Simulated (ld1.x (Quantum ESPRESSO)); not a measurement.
# Fr (Z = 87): TM pseudisation with PBE, scalar-relativistic reference atom.

Input for ld1.x (Quantum ESPRESSO) 7.5:

```
&input
   title='Fr', zed=87., rel=1, dft='PBE', iswitch=3,
   config='[Rn] 5f-2 6d0 7s0.5 7p0.5',
   nld=4, rlderiv=5.00, eminld=-4.0, emaxld=5.0, deld=0.02
 /
 &inputp
   pseudotype=2, tm=.true., lloc=0,
   nlcc=.false.,
   file_pseudopw='Fr.UPF', file_wfcaegen='ae.wfc', file_wfcncgen='nc.wfc', file_beta='beta', file_chi='chi'
 /
4
6P  2  1   6.00   0.00  0.80  0.80  0.0
6D  3  2   0.00   0.00  4.20  4.20  0.0
5F  4  3  -2.00   0.20  4.60  4.60  0.0
6S  1  0   2.00   0.00  2.40  2.40  0.0
 &test
   configts(1)='6s2 6p6 6d0 7s0.5 7p0.5'
 /
```

Command:

```bash
ld1.x < Fr.in > Fr.out
```

Output (shortened: banner, matrices, multipoles, cross overlaps and the repeated all-electron block are left out):

```
[... start of the log left out ...]
     Warning: convergence not achieved
     Computing logarithmic derivative in   5.02971
     Computing the partial wave expansion
       no projector for channel:   0
     R is outside the sphere for l=    1 j= 0.00
     R is outside the sphere for l=    2 j= 0.00
     R is outside the sphere for l=    3 j= 0.00

     ---------------------- Testing the pseudopotential ----------------------

     Fr
     scalar relativistic calculation

     atomic number is 87.00   valence charge is  9.00
     dft =PBE   lsd =0 sic =0 latt =0  beta=0.20 tr2=1.0E-14
     mesh =1287 r(mesh) = 100.39294 xmin = -7.00 dx = 0.01250

     n l     nl             e AE (Ry)        e PS (Ry)    De AE-PS (Ry)
     1 0     6S   1( 2.00)       -2.14780       -0.00000       -2.14780  !
     2 1     6P   1( 6.00)       -0.95188       -0.00000       -0.95188  !
     3 2     6D   1( 0.00)       -0.04709       -0.01413       -0.03296  !
     2 0     7S   1( 0.50)       -0.18959       -0.18959        0.00000
     3 1     7P   1( 0.50)       -0.07149       -0.07149        0.00000

     eps = 3.0E-02  iter =201

     Etot =  -48517.150394 Ry,  -24258.575197 Ha, -660109.459457 eV
     Etotps =   -23.165255 Ry,     -11.582628 Ha,    -315.179353 eV

     Ekin =     -10.126012 Ry,      -5.063006 Ha,    -137.771411 eV
     Encl =     -26.519458 Ry,     -13.259729 Ha,    -360.815612 eV
     Ehrt =      24.594410 Ry,      12.297205 Ha,     334.623999 eV
     Ecxc =      -5.646535 Ry,      -2.823268 Ha,     -76.825027 eV
     Epseu=      -5.467660 Ry,      -2.733830 Ha,     -74.391303 eV

     ---------------------- End of pseudopotential test ----------------------
```

The run took about 2.4 s on one core of a shared server CPU.
